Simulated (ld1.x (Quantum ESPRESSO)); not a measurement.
Pm: TM pseudisation with PW91, fully relativistic reference atom.

Input for ld1.x (Quantum ESPRESSO) 7.5:

```
&input
   title='Pm', zed=61., rel=2, dft='PW91', iswitch=3,
   config='[Xe] 4f4 5d1 6s0 6p0', rel_dist='average',
   nld=5, rlderiv=3.85, eminld=-6.0, emaxld=5.0, deld=0.02
 /
 &inputp
   pseudotype=2, tm=.true., lloc=-1, rcloc=1.60,
   nlcc=.true., new_core_ps=.true., rcore=1.35,
   file_pseudopw='Pm.UPF', file_wfcaegen='ae.wfc', file_wfcncgen='nc.wfc', file_beta='beta', file_chi='chi'
 /
3
5S  1  0   2.00   0.00  2.50  2.50  0.0
5P  2  1   6.00   0.00  2.10  2.10  0.0
5D  3  2   1.00   0.00  3.55  3.55  0.0
 &test
   configts(1)='5s2 5p6 5d1 6s0 6p0'
 /
```

Command:

```bash
ld1.x < Pm.in > Pm.out
```

Resulting log (shortened: banner, matrices, multipoles, cross overlaps and the repeated all-electron block are left out):

```
Program LD1 v.7.5
     --------------------------- All-electron run ----------------------------

     Pm
     dirac relativistic calculation

     atomic number is 61.00
     dft =PW91   lsd =0 sic =0 latt =0  beta=0.20 tr2=1.0E-14
     Exchange-correlation= PW91
                           (   1   4   2   2   0   0   0)
     mesh =1259 r(mesh) = 100.89962 a.u. xmin = -7.00 dx = 0.01250
     1 Ry =  13.60569312 eV, c = 137.03599908

     n l j   nl                  e(Ry)          e(Ha)          e(eV)
     Spin orbit split results
     1 0 0.5 1S 1( 2.00)     -3307.8227     -1653.9114    -45005.2211
     2 0 0.5 2S 1( 2.00)      -538.7991      -269.3996     -7330.7358
     2 1 0.5 2P 1( 2.00)      -510.3023      -255.1511     -6943.0163
     2 1 1.5 2P 1( 4.00)      -469.1139      -234.5569     -6382.6191
     3 0 0.5 3S 1( 2.00)      -118.7004       -59.3502     -1615.0017
     3 1 0.5 3P 1( 2.00)      -106.4866       -53.2433     -1448.8234
     3 1 1.5 3P 1( 4.00)       -98.2065       -49.1032     -1336.1674
     4 0 0.5 4S 1( 2.00)       -24.7907       -12.3954      -337.2950
     4 1 0.5 4P 1( 2.00)       -20.1401       -10.0700      -274.0196
     4 1 1.5 4P 1( 4.00)       -18.3222        -9.1611      -249.2866
     3 2 1.5 3D 1( 4.00)       -76.9785       -38.4892     -1047.3457
     3 2 2.5 3D 1( 6.00)       -75.1847       -37.5923     -1022.9399
     5 0 0.5 5S 1( 2.00)        -4.3019        -2.1509       -58.5299
     5 1 0.5 5P 1( 2.00)        -3.0222        -1.5111       -41.1188
     5 1 1.5 5P 1( 4.00)        -2.7620        -1.3810       -37.5787
     4 2 1.5 4D 1( 4.00)       -10.6682        -5.3341      -145.1476
     4 2 2.5 4D 1( 6.00)       -10.3434        -5.1717      -140.7290
     4 3 2.5 4F 1( 1.71)        -1.5550        -0.7775       -21.1564
     4 3 3.5 4F 1( 2.29)        -1.5164        -0.7582       -20.6315
     5 2 1.5 5D 1( 0.40)        -1.1270        -0.5635       -15.3341
     5 2 2.5 5D 1( 0.60)        -1.1041        -0.5521       -15.0225
     6 0 0.5 6S 1( 0.00)        -1.0659        -0.5330       -14.5028
     6 1 0.5 6P 1( 0.00)        -0.8022        -0.4011       -10.9152
     6 1 1.5 6P 1( 0.00)        -0.7677        -0.3838       -10.4448
     Averaged results
     1 0     1S 1( 2.00)     -3307.8227     -1653.9114    -45005.2211
     2 0     2S 1( 2.00)      -538.7991      -269.3996     -7330.7358
     2 1     2P 1( 6.00)      -482.8433      -241.4217     -6569.4182
     3 0     3S 1( 2.00)      -118.7004       -59.3502     -1615.0017
     3 1     3P 1( 6.00)      -100.9665       -50.4833     -1373.7194
     4 0     4S 1( 2.00)       -24.7907       -12.3954      -337.2950
     4 1     4P 1( 6.00)       -18.9282        -9.4641      -257.5309
     3 2     3D 1(10.00)       -75.9022       -37.9511     -1032.7022
     5 0     5S 1( 2.00)        -4.3019        -2.1509       -58.5299
     5 1     5P 1( 6.00)        -2.8487        -1.4244       -38.7587
     4 2     4D 1(10.00)       -10.4733        -5.2366      -142.4965
     4 3     4F 1( 4.00)        -1.5329        -0.7665       -20.8564
     5 2     5D 1( 1.00)        -1.1133        -0.5566       -15.1471
     6 0     6S 1( 0.00)        -1.0659        -0.5330       -14.5028
     6 1     6P 1( 0.00)        -0.7792        -0.3896       -10.6016

     final scf error:  5.5E-15 reached in  41 iterations

     Etot =  -20055.199843 Ry,  -10027.599922 Ha, -272864.894589 eV

     Ekin =   21689.002098 Ry,   10844.501049 Ha,  295093.906685 eV
     Encl =  -48986.128102 Ry,  -24493.064051 Ha, -666490.226242 eV
     Eh   =    7702.485509 Ry,    3851.242755 Ha,  104797.654123 eV
     Exc  =    -460.559348 Ry,    -230.279674 Ha,   -6266.229156 eV

     normalization and overlap integrals

     s(1S/1S) =  1.000000  <r> =   0.0232  <r2> =    0.0007  r(max) =   0.0148
     s(2S/2S) =  1.000000  <r> =   0.0984  <r2> =    0.0115  r(max) =   0.0843
     s(2P/2P) =  1.000000  <r> =   0.0824  <r2> =    0.0084  r(max) =   0.0640
     s(2P/2P) =  1.000000  <r> =   0.0890  <r2> =    0.0096  r(max) =   0.0690
     s(3S/3S) =  1.000000  <r> =   0.2602  <r2> =    0.0775  r(max) =   0.2379
     s(3P/3P) =  1.000000  <r> =   0.2498  <r2> =    0.0726  r(max) =   0.2263
     s(3P/3P) =  1.000000  <r> =   0.2624  <r2> =    0.0798  r(max) =   0.2379
     s(4S/4S) =  1.000000  <r> =   0.5919  <r2> =    0.3955  r(max) =   0.5497
     s(4P/4P) =  1.000000  <r> =   0.6068  <r2> =    0.4190  r(max) =   0.5566
     s(4P/4P) =  1.000000  <r> =   0.6351  <r2> =    0.4587  r(max) =   0.5852
     s(3D/3D) =  1.000000  <r> =   0.2339  <r2> =    0.0645  r(max) =   0.1900
     s(3D/3D) =  1.000000  <r> =   0.2379  <r2> =    0.0665  r(max) =   0.1924
     s(5S/5S) =  1.000000  <r> =   1.4152  <r2> =    2.2499  r(max) =   1.2701
     s(5P/5P) =  1.000000  <r> =   1.5811  <r2> =    2.8289  r(max) =   1.3863
     s(5P/5P) =  1.000000  <r> =   1.6654  <r2> =    3.1386  r(max) =   1.4574
     s(4D/4D) =  1.000000  <r> =   0.6790  <r2> =    0.5349  r(max) =   0.6000
     s(4D/4D) =  1.000000  <r> =   0.6890  <r2> =    0.5506  r(max) =   0.6075
     s(4F/4F) =  1.000000  <r> =   0.9455  <r2> =    1.1644  r(max) =   0.6229
     s(4F/4F) =  1.000000  <r> =   0.9566  <r2> =    1.1942  r(max) =   0.6307
     s(5D/5D) =  1.000000  <r> =   2.4202  <r2> =    6.8198  r(max) =   1.9428
     s(5D/5D) =  1.000000  <r> =   2.4635  <r2> =    7.0642  r(max) =   1.9920
     s(6S/6S) =  1.000000  <r> =   3.5637  <r2> =   14.1662  r(max) =   3.2031
     s(6P/6P) =  1.000000  <r> =   4.1852  <r2> =   19.4865  r(max) =   3.8157
     s(6P/6P) =  1.000000  <r> =   4.3426  <r2> =   20.9502  r(max) =   4.0113

     ------------------------ End of All-electron run ------------------------

     --------------------- Generating NC pseudopotential ---------------------

      Generating local potential from pseudized AE potential:
      Matching radius rcloc =   1.6000

      Local pseudo, rcloc= 1.591 Estimated cut-off energy=     9.51 Ry

      Computing core charge for nlcc:

       r > 1.35 : true rho core
      Core charge pseudized with two Bessel functions
      Integrated core pseudo-charge :  10.80

     Fully relativistic calculation: |psi|^2

     Wfc 5S LC norm =  0.99975876 SC norm =  0.00024124 missing  0.00000000

     Wfc 5P LC norm =  0.99980689 SC norm =  0.00019311 missing  0.00000001

     Wfc 5P LC norm =  0.99982498 SC norm =  0.00017499 missing  0.00000002

     Wfc 5D LC norm =  0.99991719 SC norm =  0.00008276 missing  0.00000005

     Wfc 5D LC norm =  0.99992007 SC norm =  0.00007901 missing  0.00000092

      Wfc   5S  rcut= 2.495  Using Troullier-Martins method

      Wfc   5P  rcut= 2.094  Using Troullier-Martins method

      Wfc   5P  rcut= 2.094  Using Troullier-Martins method

      Wfc   5D  rcut= 3.540  Using Troullier-Martins method

      Wfc   5D  rcut= 3.540  Using Troullier-Martins method

     ------------------- End of pseudopotential generation -------------------

     Computing logarithmic derivative in   3.83971

       Warning: n=2, l=0 expected 1 nodes, found 2
       Setting wfc to zero for this iteration
       (This warning will only be printed once per wavefunction)

     Computing logarithmic derivative in   3.83971
     Computing the partial wave expansion
     R is outside the sphere for l=    0 j= 0.50
     R is outside the sphere for l=    1 j= 0.50
     R is outside the sphere for l=    1 j= 1.50
     R is outside the sphere for l=    2 j= 1.50
     R is outside the sphere for l=    2 j= 2.50

     ---------------------- Testing the pseudopotential ----------------------

     Pm
     dirac relativistic calculation

     atomic number is 61.00   valence charge is 11.00
     dft =PW91   lsd =0 sic =0 latt =0  beta=0.20 tr2=1.0E-14
     mesh =1259 r(mesh) = 100.89962 xmin = -7.00 dx = 0.01250

     n l  j  nl             e AE (Ry)       e PS (Ry)    De AE-PS (Ry)
     1 0 0.5 5S   1( 2.00)       -4.30187       -4.30187       -0.00000
     2 1 0.5 5P   1( 2.00)       -3.02217       -3.02217        0.00000
     2 1 1.5 5P   1( 4.00)       -2.76198       -2.76199        0.00001
     3 2 1.5 5D   1( 0.40)       -1.12703       -1.12703       -0.00000
     3 2 2.5 5D   1( 0.60)       -1.10414       -1.10414        0.00000
     2 0 0.5 6S   1( 0.00)       -1.06593       -1.06593        0.00000
     3 1 0.5 6P   1( 0.00)       -0.80225       -0.81094        0.00869  !
     3 1 1.5 6P   1( 0.00)       -0.76768       -0.77526        0.00758  !

     eps = 6.0E-15  iter = 13

     Etot =  -20055.199843 Ry,  -10027.599922 Ha, -272864.894589 eV
     Etotps =   -89.246939 Ry,     -44.623469 Ha,   -1214.266463 eV

     Ekin =      16.866900 Ry,       8.433450 Ha,     229.485870 eV
     Encl =    -135.154308 Ry,     -67.577154 Ha,   -1838.868045 eV
     Ehrt =      43.945114 Ry,      21.972557 Ha,     597.903741 eV
     Ecxc =     -31.320066 Ry,     -15.660033 Ha,    -426.131204 eV
     (Ecc =     -20.103422 Ry,     -10.051711 Ha,    -273.520984 eV)
     Epseu=      16.415421 Ry,       8.207710 Ha,     223.343175 eV

     ---------------------- End of pseudopotential test ----------------------
```

Note: ghost state, extra bound levels that the all-electron valence spectrum of the same l lacks: s at -36.3 eV. A true bound ghost makes a file unfit for plane-wave use.

Generation and configuration tests took about 3.1 s on one core of a shared server CPU.

Transferability test of the new file with ld1.x, input:

```
&input
   title='Pm', zed=61., rel=2, dft='PW91', iswitch=2,
   config='[Xe] 4f4 5d1 6s0 6p0', rel_dist='average'
 /
 &test
   file_pseudo='Pm.UPF', nconf=8,
   configts(1)='5s2 5p6 5d1 6s0 6p0',
   configts(2)='5s2 5p6 5d1 6s2 6p0',
   configts(3)='5s2 5p6 5d1 6s1 6p0',
   configts(4)='5s2 5p6 5d0 6s0 6p0',
   configts(5)='5s2 5p6 5d2 6s0 6p0',
   configts(6)='5s2 5p5 5d1 6s2 6p0',
   configts(7)='5s1 5p6 5d1 6s2 6p0',
   configts(8)='5s2 5p6 5d1 6s0 6p2'
 /
```

```bash
ld1.x < Pm.test.in > Pm.test.out
```

Pseudopotential blocks of its output, shortened (energy terms left out; the distinct warnings before each block abridged to one line each):

```
     Warning: n=2, l=0 expected 1 nodes, found 2
     ---------------------- Testing the pseudopotential ----------------------

     n l  j  nl             e AE (Ry)       e PS (Ry)    De AE-PS (Ry)
     1 0 0.5 5S   1( 2.00)       -4.30187       -4.30187       -0.00000
     2 1 0.5 5P   1( 2.00)       -3.02217       -3.02217        0.00000
     2 1 1.5 5P   1( 4.00)       -2.76198       -2.76199        0.00001
     3 2 1.5 5D   1( 0.40)       -1.12703       -1.12703        0.00000
     3 2 2.5 5D   1( 0.60)       -1.10414       -1.10414        0.00000
     2 0 0.5 6S   1( 0.00)       -1.06593       -1.06593        0.00000
     3 1 0.5 6P   1( 0.00)       -0.80225       -0.81094        0.00869  !
     3 1 1.5 6P   1( 0.00)       -0.76768       -0.77526        0.00758  !

     eps = 8.9E-15  iter = 17

     Etot =  -20055.199843 Ry,  -10027.599922 Ha, -272864.894589 eV
     Etotps =   -89.246941 Ry,     -44.623470 Ha,   -1214.266485 eV

     ---------------------- End of pseudopotential test ----------------------

          BEWARE! Errors in PS-KS equations
     Warning: n=1, l=0 expected 0 nodes, found 1
     Warning: n=2, l=1 expected 0 nodes, found 1
     Warning: n=3, l=2 expected 0 nodes, found 1
     ---------------------- Testing the pseudopotential ----------------------

     n l  j  nl             e AE (Ry)       e PS (Ry)    De AE-PS (Ry)
     1 0 0.5 5S   1( 2.00)       -3.32176       -5.09741        1.77565  !
     2 1 0.5 5P   1( 2.00)       -2.04540       -3.80225        1.75685  !
     2 1 1.5 5P   1( 4.00)       -1.78760       -3.53317        1.74558  !
     3 2 1.5 5D   1( 0.40)       -0.22197       -0.28908        0.06711  !
     3 2 2.5 5D   1( 0.60)       -0.20449       -0.26619        0.06171  !
     2 0 0.5 6S   1( 2.00)       -0.29185       -0.29185        0.00000
     3 1 0.5 6P   1( 0.00)       -0.11164       -0.14514        0.03349  !
     3 1 1.5 6P   1( 0.00)       -0.09640       -0.12532        0.02892  !

     eps = 2.5E-15  iter = 25

     Etot =  -20056.525017 Ry,  -10028.262508 Ha, -272882.924492 eV
     Etotps =   -88.658240 Ry,     -44.329120 Ha,   -1206.256802 eV
     dEtot_ae =      -1.325173 Ry
     dEtot_ps =       0.588701 Ry,   Delta E=      -1.913874 Ry

     ---------------------- End of pseudopotential test ----------------------

          BEWARE! Errors in PS-KS equations
     ---------------------- Testing the pseudopotential ----------------------

     n l  j  nl             e AE (Ry)       e PS (Ry)    De AE-PS (Ry)
     1 0 0.5 5S   1( 2.00)       -3.77381       -4.61135        0.83753  !
     2 1 0.5 5P   1( 2.00)       -2.49693       -3.32588        0.82895  !
     2 1 1.5 5P   1( 4.00)       -2.23861       -3.06233        0.82372  !
     3 2 1.5 5D   1( 0.40)       -0.64359       -0.74650        0.10290  !
     3 2 2.5 5D   1( 0.60)       -0.62345       -1.36792        0.74447  !
     2 0 0.5 6S   1( 1.00)       -0.65612       -0.65612        0.00000
     3 1 0.5 6P   1( 0.00)       -0.43176       -0.45397        0.02221  !
     3 1 1.5 6P   1( 0.00)       -0.40682       -0.44035        0.03353  !

     eps = 9.6E-15  iter = 38

     Etot =  -20056.054395 Ry,  -10028.027197 Ha, -272876.521353 eV
     Etotps =   -89.698183 Ry,     -44.849091 Ha,   -1220.405950 eV
     dEtot_ae =      -0.854551 Ry
     dEtot_ps =      -0.451242 Ry,   Delta E=      -0.403309 Ry

     ---------------------- End of pseudopotential test ----------------------

          ---------------------- Testing the pseudopotential ----------------------

     n l  j  nl             e AE (Ry)       e PS (Ry)    De AE-PS (Ry)
     1 0 0.5 5S   1( 2.00)       -5.09173       -5.09741        0.00568  !
     2 1 0.5 5P   1( 2.00)       -3.79592       -3.80225        0.00633  !
     2 1 1.5 5P   1( 4.00)       -3.52693       -3.53317        0.00624  !
     3 2 1.5 5D   1( 0.00)       -1.80816       -1.81101        0.00285
     3 2 2.5 5D   1( 0.00)       -1.78041       -1.78342        0.00301
     2 0 0.5 6S   1( 0.00)       -1.60514       -1.60514        0.00000
     3 1 0.5 6P   1( 0.00)       -1.27359       -1.29699        0.02340  !
     3 1 1.5 6P   1( 0.00)       -1.22095       -1.24373        0.02278  !

     eps = 6.7E-15  iter =  9

     Etot =  -20053.753473 Ry,  -10026.876736 Ha, -272845.215712 eV
     Etotps =   -87.799186 Ry,     -43.899593 Ha,   -1194.568787 eV
     dEtot_ae =       1.446371 Ry
     dEtot_ps =       1.447754 Ry,   Delta E=      -0.001383 Ry

     ---------------------- End of pseudopotential test ----------------------

          ---------------------- Testing the pseudopotential ----------------------

     n l  j  nl             e AE (Ry)       e PS (Ry)    De AE-PS (Ry)
     1 0 0.5 5S   1( 2.00)       -3.62140       -3.61655       -0.00484
     2 1 0.5 5P   1( 2.00)       -2.35197       -2.34673       -0.00524  !
     2 1 1.5 5P   1( 4.00)       -2.09770       -2.09270       -0.00501  !
     3 2 1.5 5D   1( 0.80)       -0.54170       -0.53962       -0.00207
     3 2 2.5 5D   1( 1.20)       -0.52362       -0.52157       -0.00205
     2 0 0.5 6S   1( 0.00)       -0.59046       -0.59046        0.00000
     3 1 0.5 6P   1( 0.00)       -0.38385       -0.38720        0.00335
     3 1 1.5 6P   1( 0.00)       -0.36260       -0.36522        0.00262

     eps = 3.6E-15  iter = 18

     Etot =  -20056.012059 Ry,  -10028.006030 Ha, -272875.945346 eV
     Etotps =   -90.057952 Ry,     -45.028976 Ha,   -1225.300863 eV
     dEtot_ae =      -0.812216 Ry
     dEtot_ps =      -0.811012 Ry,   Delta E=      -0.001204 Ry

     ---------------------- End of pseudopotential test ----------------------

          BEWARE! Errors in PS-KS equations
     ---------------------- Testing the pseudopotential ----------------------

     n l  j  nl             e AE (Ry)       e PS (Ry)    De AE-PS (Ry)
     1 0 0.5 5S   1( 2.00)       -4.09405       -6.13579        2.04174  !
     2 1 0.5 5P   1( 1.67)       -2.79267       -4.79886        2.00619  !
     2 1 1.5 5P   1( 3.33)       -2.52166       -4.51117        1.98951  !
     3 2 1.5 5D   1( 0.40)       -0.83414       -1.06894        0.23480  !
     3 2 2.5 5D   1( 0.60)       -0.80932       -1.04237        0.23306  !
     2 0 0.5 6S   1( 2.00)       -0.75742       -0.75742        0.00000
     3 1 0.5 6P   1( 0.00)       -0.50187       -0.44248       -0.05939  !
     3 1 1.5 6P   1( 0.00)       -0.47047       -0.43631       -0.03416  !

     eps = 7.7E-15  iter = 26

     Etot =  -20054.292948 Ry,  -10027.146474 Ha, -272852.555643 eV
     Etotps =   -86.255651 Ry,     -43.127826 Ha,   -1173.567923 eV
     dEtot_ae =       0.906896 Ry
     dEtot_ps =       2.991289 Ry,   Delta E=      -2.084393 Ry

     ---------------------- End of pseudopotential test ----------------------

          BEWARE! Errors in PS-KS equations
     ---------------------- Testing the pseudopotential ----------------------

     n l  j  nl             e AE (Ry)       e PS (Ry)    De AE-PS (Ry)
     1 0 0.5 5S   1( 1.00)       -4.13835       -6.22712        2.08877  !
     2 1 0.5 5P   1( 2.00)       -2.83052       -4.86072        2.03020  !
     2 1 1.5 5P   1( 4.00)       -2.55634       -4.56697        2.01063  !
     3 2 1.5 5D   1( 0.40)       -0.85088       -1.09308        0.24219  !
     3 2 2.5 5D   1( 0.60)       -0.82525       -1.06541        0.24016  !
     2 0 0.5 6S   1( 2.00)       -0.76008       -0.76008        0.00000
     3 1 0.5 6P   1( 0.00)       -0.50270       -0.44539       -0.05731  !
     3 1 1.5 6P   1( 0.00)       -0.47110       -0.43954       -0.03156  !

     eps = 9.0E-15  iter = 23

     Etot =  -20052.806601 Ry,  -10026.403300 Ha, -272832.332862 eV
     Etotps =   -84.739900 Ry,     -42.369950 Ha,   -1152.945080 eV
     dEtot_ae =       2.393243 Ry
     dEtot_ps =       4.507040 Ry,   Delta E=      -2.113797 Ry

     ---------------------- End of pseudopotential test ----------------------

          ---------------------- Testing the pseudopotential ----------------------

     n l  j  nl             e AE (Ry)       e PS (Ry)    De AE-PS (Ry)
     1 0 0.5 5S   1( 2.00)       -3.49476       -3.48105       -0.01371  !
     2 1 0.5 5P   1( 2.00)       -2.21667       -2.20526       -0.01141  !
     2 1 1.5 5P   1( 4.00)       -1.95757       -1.94679       -0.01079  !
     3 2 1.5 5D   1( 0.40)       -0.35739       -0.35062       -0.00677  !
     3 2 2.5 5D   1( 0.60)       -0.33752       -0.33093       -0.00659  !
     2 0 0.5 6S   1( 0.00)       -0.38341       -0.38341        0.00000
     3 1 0.5 6P   1( 0.67)       -0.18730       -0.18811        0.00081
     3 1 1.5 6P   1( 1.33)       -0.16888       -0.16909        0.00021

     eps = 5.3E-15  iter = 22

     Etot =  -20056.124542 Ry,  -10028.062271 Ha, -272877.475753 eV
     Etotps =   -90.177841 Ry,     -45.088920 Ha,   -1226.932028 eV
     dEtot_ae =      -0.924698 Ry
     dEtot_ps =      -0.930900 Ry,   Delta E=       0.006202 Ry

     ---------------------- End of pseudopotential test ----------------------
```
